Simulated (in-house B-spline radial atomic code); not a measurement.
# Ionising neutral copernicium with different functionals

Computed with an all-electron radial atomic-structure program (B-spline basis): four-component Dirac-Coulomb Hamiltonian, Fermi nucleus of rms radius 6.07159 fm, spin-restricted, spherical fractional occupations for the functionals, and exact exchange of hybrids averaged over the configuration. The ionisation energy is the difference of two self-consistent energies, [Rn] 5f14 6d10 7s2 → [Rn] 5f14 6d10 7s1, without Breit or QED terms; ε is the level of the shell that loses the electron (mean over j).

| method | rung | ΔSCF (eV) | -ε(7s) (eV) |
| --- | --- | --- | --- |
| PBE0 | global hybrid | ? | ? |
| B3LYP | global hybrid | ? | ? |
| LC-wPBE | range-separated hybrid | 12.92 | 12.64 |
| HSE06 | range-separated hybrid | 13.25 | 9.91 |

Task: What does B3LYP give?

Result: ΔSCF 13.36 eV, and -ε(7s) = 10.17 eV.

Task: What does PBE0 give?

Result: ΔSCF 13.24 eV, and -ε(7s) = 10.30 eV.

Task: Among the functionals, which spreads more, the ΔSCF values or the orbital energies?

Result: The orbital energies: ΔSCF values span about 0.44 eV and the orbital energies 2.73 eV; here energy differences depend much less on the functional than eigenvalues do.

Time and hardware: 4 timed runs behind this took 4.4 to 27 s of wall time each, on one thread (processor not recorded).
